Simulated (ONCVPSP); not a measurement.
## Building the ONCV potential for Al (PBE, scalar-relativistic).

Input for ONCVPSP 4.0.1:

```
# ATOM AND REFERENCE CONFIGURATION
# atsym  z   nc   nv     iexc    psfile
  Al 13.00    3    1        4      upf
#
#   n    l    f
    1    0    2.00
    2    0    2.00
    2    1    6.00
    3    0    2.00
#
# PSEUDOPOTENTIAL AND OPTIMIZATION
# lmax
    1
#
#   l,   rc,      ep,       ncon, nbas, qcut
    0    1.45    0.00    5    9    3.70
    1    1.60    0.29    5    9    6.00
#
# LOCAL POTENTIAL
# lloc, lpopt,  rc(5),   dvloc0
    4    3    1.05    0.00
#
# VANDERBILT-KLEINMAN-BYLANDER PROJECTORs
# l, nproj, debl
    0    2    3.60
    1    1    2.90
#
# MODEL CORE CHARGE
# icmod, fcfact, rcfact
    1    0.30    0.00
#
# LOG DERIVATIVE ANALYSIS
# epsh1, epsh2, depsh
   -2.00    5.00    0.02
#
# OUTPUT GRID
# rlmax, drl
    6.00    0.01
#
# TEST CONFIGURATIONS
# ncnf
    4
# nvcnf
#   n    l    f
    2
    3    0    2.00
    3    1    1.00
#
    1
    3    0    1.00
#
    2
    3    0    2.00
    3    1    0.50
#
    2
    3    0    0.00
    3    1    3.00
#
```

Command:

```bash
oncvpsp.x < Al.dat > Al.out
```

Resulting log (shortened: citation, most of the input echo, consistency checks and plot data are left out):

```
ONCVPSP  (Optimized Norm-Conservinng Vanderbilt PSeudopotential)
scalar-relativistic version 4.0.1

#   n    l    f        energy (Ha)
    1    0    2.00    -5.5845487E+01
    2    0    2.00    -4.2813901E+00
    2    1    6.00    -2.8661498E+00
    3    0    2.00    -5.4427607E-01

Reference configufation results
  iterations    25
  all-electron total energy (Ha)   -2.42472946D+02

Begin loop to  construct optimized pseudo wave functions
and semi-local pseudopoentials for all angular momenta

   Wellstate for l =  0  n =  5
     eigenvalue =   3.0557
     asymptotic potential =   3.5557
     half-point radius =  2.9329

Calculating optimized projector #   1

 for l=   0

    Fraction of norm inside rc  0.126031
    Optimizing pswf for qcut=   3.69 a_B^-1,  ecut=   6.80 Ha

optimize: ERROR ps0norm > uunorm, code will stop
```

The run stopped because the continuity conditions at rc already need more norm inside rc than the all-electron wave has, so norm conservation cannot be met.

The run took about 0.35 s on one core of a shared server CPU.
